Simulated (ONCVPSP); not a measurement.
**Before and after: ONCV potential for Cm (Z = 96)**

```json
{
 "Element": "curium",
 "Generator": "ONCVPSP 4.0.1",
 "Type": "optimised norm-conserving Vanderbilt (ONCV)",
 "Functional": "LDA (Perdew-Zunger)",
 "Relativity": "scalar-relativistic",
 "Frozen core": "[Xe] 4f14 5d10",
 "Valence charge": "18",
 "Reference configuration": "5f6.5 6s2 6p6 6d1.5 7s2",
 "Partial waves": "6s+7s: rc 1.75 bohr, ncon 4, nbas 8, qcut 5.8 1/bohr, 2 projectors; 6p: rc 2.65 bohr, ncon 4, nbas 8, qcut 5.2 1/bohr, 2 projectors, debl 2 Ha; 6d: rc 3.85 bohr, ncon 4, nbas 8, qcut 4.5 1/bohr, 2 projectors, debl 0.6 Ha; 5f: rc 1.80 bohr, ncon 5, nbas 10, qcut 8.7 1/bohr, 3 projectors, debl 0.5 Ha",
 "Local potential": "polynomial inside 1.40 bohr (lpopt 5, dvloc0 -1 Ha)",
 "Core correction": "polynomial model core, fcfact 0.2"
}
```

Change: s: qcut 4.4; p: qcut 4; d: qcut 3.4; f: qcut 6.7.

Cutoffs: the cutoffs (Ha) at which the residual kinetic energy of the hardest occupied pseudo-wave falls to 1 and 0.1 mHa per electron; they do not see the model core or the augmentation charge, which bear on the density cutoff. Errors are all-electron minus pseudo energies relative to the spin-unpolarised reference configuration.

Task: How do hardness, ghosts and transferability respond?

Result: The potential gets harder (35 Ha and 70 Ha → 125 Ha and 137 Ha); both files keep a bound ghost (f, s); of the 4 tests that both files solve, the error grows in 1 and shrinks in 3 by more than 15 % and 0.3 meV (median size 17.9 → 10.7 meV).

```tsv
quantity	base	changed
cutoff, loose	35 Ha	125 Ha
cutoff, tight	70 Ha	137 Ha
loose cutoff by channel	s 15 Ha, p 5.7 Ha, d 5.5 Ha, f 35 Ha	s 47 Ha, p 5.9 Ha, d 4.5 Ha, f 125 Ha
bound ghosts	s, f	s, f
GHOST(+) flags under 300 eV	p at 60.9 eV	d at 51.0 eV, p at 57.4 eV
error for 5f7 6s2 6p6 6d1 7s2, meV [ΔE -2.76 eV]	-18	-14
error for 5f7 6s2 6p6 6d1 7s1, meV [ΔE 4.63 eV]	-18	-7.3
error for 5f7 6s2 6p6 6d1 7s0, meV [ΔE 17.78 eV]	-21	-4.7
error for 5f7 6s2 6p6 6d2 7s0, meV [ΔE 6.83 eV]	-7.0	+21
s: phases at 1.78 bohr within 0.05 rad from the reference energy up to (Ha; the scan ends near 5)	to the end of the scan	to the end of the scan
p: phases at 2.69 bohr within 0.05 rad from the reference energy up to (Ha; the scan ends near 5)	2.2	2.0
d: phases at 3.90 bohr within 0.05 rad from the reference energy up to (Ha; the scan ends near 5)	2.3	1.9
f: phases at 1.82 bohr within 0.05 rad from the reference energy up to (Ha; the scan ends near 5)	to the end of the scan	to the end of the scan
rms error of d²Exc/dni dnj with the model core, mHa	1.53	1.72
```

 A true bound ghost makes a file unfit for plane-wave use even where its test errors are small: the radial tests pick states by their node count and pass the ghost by.

Of two timed runs behind this, the shorter needed 5.9 s of wall time and the longer 6 s, on one thread (processor not recorded).
